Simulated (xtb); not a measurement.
Input for xtb:
```
$ xtb mol.xyz --gfn 2 --chrg 1 --uhf 1 --etemp 1000 --json

# file mol.xyz
8

B     -0.85103693     0.06096459    -0.05926607
N      0.70400636    -0.07680200     0.02198812
H     -1.31066910    -0.65817881    -0.86241623
H     -1.21010950     1.21525847    -0.09762284
H     -1.37179730     0.05664760     1.03233308
H      0.95897137    -1.04341522     0.24745522
H      1.13876401     0.53781366     0.71440043
H      1.12198069     0.12466532    -0.89173616
```

Problem. What does this run give for the total energy (a free energy at this electronic temperature), partial charges in atom order?

Solution. 
The total energy (a free energy at this electronic temperature) comes out as -6.719693 Ha and the partial charges in atom order comes out as B1 0.10, N2 -0.21, H3 0.00, H4 0.16, H5 0.16, H6 0.27, H7 0.25, H8 0.27.
